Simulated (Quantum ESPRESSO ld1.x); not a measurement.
Results of a calculation; reference values are marked as such.
Species: Th. Configuration: [Rn] 6d2 7s2. Level of theory: Dirac Kohn-Sham, PBE, spin-unpolarised, spherical densities, point nucleus; open shells fill j = l - 1/2 first (ld1.x of Quantum ESPRESSO 7.5).

Normalised radial functions P(r) = r R(r) (large component), r in bohr:

| r | 5d3/2 |
|---|---|
| 0.003241 | 0.0008 |
| 0.004464 | 0.0018 |
| 0.006147 | 0.0037 |
| 0.008465 | 0.0080 |
| 0.01166 | 0.0170 |
| 0.01605 | 0.0355 |
| 0.02211 | 0.0717 |
| 0.03045 | 0.1368 |
| 0.04193 | 0.2397 |
| 0.05774 | 0.3689 |
| 0.07951 | 0.4636 |
| 0.1086 | 0.4047 |
| 0.1496 | 0.0800 |
| 0.206 | -0.4165 |
| 0.2837 | -0.6695 |
| 0.3907 | -0.2751 |
| 0.538 | 0.5820 |
| 0.741 | 1.1795 |
| 1.02 | 1.0684 |
| 1.405 | 0.5631 |
| 1.935 | 0.1739 |
| 2.665 | 0.0287 |
| 3.67 | 0.0022 |
| 5.054 | 0.0001 |
| 6.96 | 0.0000 |
| 9.585 | 0.0000 |
| 13.2 | 0.0000 |

5d3/2: eigenvalue -94.175 eV, 2 radial nodes at r = 0.158, 0.436 bohr, <r> = 0.914 bohr, 90 % of the charge inside 1.33 bohr.

Cost: the run behind this took 1 s of wall time on one thread (processor not recorded).
